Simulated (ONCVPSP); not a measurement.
**oxygen (O) ONCV: all-electron and pseudo phase curves**

O, optimised norm-conserving Vanderbilt (ONCV), made with ONCVPSP 4.0.1 (PBE, non-relativistic). Core [He], reference 2s1 2p5. Waves: 2s: rc 0.85 bohr, ncon 4, nbas 9, qcut 8.7 1/bohr, 3 projectors, debl 0.3 Ha; 2p: rc 1.65 bohr, ncon 3, nbas 6, qcut 10.1 1/bohr, 2 projectors, debl 3.1 Ha. Local part: polynomial inside 0.55 bohr (lpopt 3, dvloc0 1 Ha). Core correction: Teter function, fcfact 5, rcfact 1.4.

In the s channel the program set the typed energies aside and used -0.896, 0.250, 0.550 Ha.

The phase is arctan(r·R′/R) of the radial function R(r), unwrapped; energies in Ha, scanned from -2 to 5 Ha. A pole is an energy at which the radial function vanishes at the test radius. The pseudo phase is shifted by a multiple of π to meet the all-electron one at the reference energy, and phase errors are pseudo minus all-electron; the curves can meet again beyond the range given. Levels narrower than the energy grid can be missing from the lists of poles.

| channel | radius (bohr) | reference energy (Ha) | poles, all-electron | poles, pseudo | unbroken range about the reference energy with phases within 0.05 rad | phase error 1 Ha above the reference energy (rad) |
| --- | --- | --- | --- | --- | --- | --- |
| s | 0.86 | -0.90 | none | none | the whole range | +0.000 |
| p | 1.68 | -0.35 | 0.19 | 0.19 | the whole range | -0.000 |

Note: ghosts flagged at negative energy: s at -344.7 eV; no localised positive-energy state flagged. A true bound ghost makes a file unfit for plane-wave use.

Phases in the s channel:

| E (Ha) | all-electron | pseudo |
| --- | --- | --- |
| -1.98 | -0.355 | -0.355 |
| -1.62 | -0.509 | -0.509 |
| -1.26 | -0.649 | -0.649 |
| -0.90 | -0.772 | -0.772 |
| -0.54 | -0.877 | -0.877 |
| -0.18 | -0.968 | -0.968 |
| 0.18 | -1.045 | -1.045 |
| 0.54 | -1.111 | -1.111 |
| 0.90 | -1.168 | -1.168 |
| 1.26 | -1.217 | -1.217 |
| 1.62 | -1.260 | -1.260 |
| 1.98 | -1.298 | -1.298 |
| 2.34 | -1.331 | -1.331 |
| 2.70 | -1.361 | -1.361 |
| 3.06 | -1.389 | -1.389 |
| 3.42 | -1.413 | -1.413 |
| 3.78 | -1.436 | -1.436 |
| 4.14 | -1.457 | -1.457 |
| 4.50 | -1.476 | -1.476 |
| 4.86 | -1.494 | -1.494 |

Cost: the ONCVPSP run behind this took 5 s of wall time on one thread (processor not recorded).
